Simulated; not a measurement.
Cu(AsMe3)Me (C₄H₁₂AsCu), relaxed as a singlet with RKS PBE-D4/def2-SVP, starting from the GFN2-xTB geometry. Force threshold 0.02 eV/Å.

Start:

```xyz
18

Cu   -1.384   -1.003    0.700
As    0.353    0.258   -0.181
C     1.804   -0.704   -1.073
C    -0.092    1.579   -1.553
C     1.378    1.370    1.061
H     2.559   -0.006   -1.438
H     1.405   -1.275   -1.912
H     2.268   -1.403   -0.375
H    -0.561    1.083   -2.405
H    -0.800    2.306   -1.150
H     0.806    2.100   -1.890
H     0.715    2.087    1.548
H     1.830    0.744    1.833
H     2.164    1.910    0.532
C    -2.864   -2.081    1.450
H    -3.707   -1.483    1.813
H    -2.569   -2.700    2.305
H    -3.306   -2.783    0.735
```

```
step   energy (eV)  largest force component (eV/Å)  SCF passes
   1  -109787.6531                           0.815          20
   2  -109787.7389                           0.305          22
   3  -109787.7474                           0.113          22
   4  -109787.7479                           0.023          22
   5  -109787.7480                           0.005          14
```

Force components are those of the run's own axes.

End:

```xyz
18

Cu   -1.393   -1.011    0.704
As    0.336    0.245   -0.171
C     1.795   -0.719   -1.070
C    -0.111    1.573   -1.549
C     1.368    1.363    1.074
H     2.562   -0.014   -1.445
H     1.377   -1.300   -1.915
H     2.257   -1.426   -0.353
H    -0.583    1.058   -2.408
H    -0.836    2.297   -1.132
H     0.797    2.109   -1.890
H     0.685    2.081    1.567
H     1.818    0.717    1.852
H     2.167    1.915    0.540
C    -2.830   -2.055    1.432
H    -3.667   -1.412    1.782
H    -2.494   -2.662    2.302
H    -3.246   -2.759    0.679
```

By distances, no bond broke or formed. The bond that changes most is Cu1–C15, from 1.98 to 1.92 Å (atoms count from 1).

No frequencies were taken in this run, so the end may be a saddle point.

Hardware: 4 threads of Arm Neoverse V1 on a shared host. Wall time 12 s.
